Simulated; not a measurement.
The numbers below are computed, except where a source is named.
Species: the californium ion Cf64+. Configuration: [Ar] 3d10 4s2 4p4. Level of theory: Dirac Kohn-Sham, PBE, spin-unpolarised, spherical densities, finite nucleus; open shells fill j = l - 1/2 first; Fermi nuclear charge, rms radius 5.84 fm (estimated from 0.836 A^(1/3) + 0.57 fm) (a radial shooting solver on a logarithmic mesh with Libxc functionals).

Normalised radial functions P(r) = r R(r) (large component), r in bohr:

r,3d3/2
0.0008225,0.0003
0.001046,0.0005
0.001319,0.0008
0.001676,0.0013
0.002131,0.0021
0.002688,0.0036
0.003417,0.0061
0.004343,0.0105
0.005477,0.0180
0.006963,0.0314
0.008781,0.0538
0.01116,0.0935
0.01419,0.1610
0.0179,0.2682
0.02275,0.4444
0.02892,0.7127
0.03648,1.0803
0.04637,1.5723
0.05848,2.1128
0.07434,2.6275
0.0945,2.9229
0.1192,2.8388
0.1515,2.3231
0.1911,1.5592
0.2429,0.7915
0.3088,0.2857
0.3894,0.0706
0.495,0.0097
0.6293,0.0007
0.7936,0.0000

3d3/2: eigenvalue -8227.3 eV, 0 radial nodes, <r> = 0.121 bohr, 90 % of the charge inside 0.188 bohr.

Time and hardware: the calculation behind this took 0.08 s (wall time) on one thread (processor not recorded).
